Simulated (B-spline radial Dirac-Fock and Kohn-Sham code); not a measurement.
**How the binding energies of Md⁸⁵⁺ add up**

System: mendelevium as Md⁸⁵⁺, [Ne] 3s2 3p4; nuclear rms radius 5.8921 fm (A = 258).

Level of theory: multi-electron Dirac-Fock with separately optimised hole states, Breit and Lamb-shift corrections added in first order; a radial atomic solver. No correlation. Energies are counted from the vacuum level. Subshells whose hole state is unreliable or did not converge are left out.

All terms are in eV, carry their sign (relaxation lowers the binding energy) and add up to the binding energy; ⟨r⟩ is the mean radius of the orbital in the initial state.

```csv
subshell,−ε (Koopmans),relaxation,Gaunt,retardation,QED,binding energy,⟨r⟩ (bohr)
1s,155090.7,-42.08,-730.61,68.88,-360.05,154026.8,0.012
2s,36704.4,-8.36,-92.01,7.05,-65.05,36546.0,0.048
2p1/2,35836.8,-11.89,-149.88,10.38,-9.03,35676.4,0.038
3s,14547.9,-0.96,-23.78,2.57,-17.27,14508.5,0.120
3p,13092.6,-0.97,-27.49,5.51,-3.40,13066.2,0.128
```

For the deepest level, K (1s), the Breit terms make up -0.430 % of the binding energy, QED -0.234 % and orbital relaxation -0.027 %.

Going to the tabulated ground configuration of the next ion removes an electron from M2,3 (3p), computed at 13066.2 eV. NIST lists 12500 ± 220 eV as the ionisation energy of this species (theoretical), -566.24 eV from the computed value. Where a p, d or f shell is open in either ion the computed value averages over both j values and all terms, while the table refers to the lowest levels; that difference holds spin-orbit splitting (largest in heavy or highly charged ions), term energies where several electrons share open shells, and correlation, and it can reach 10 % or more.
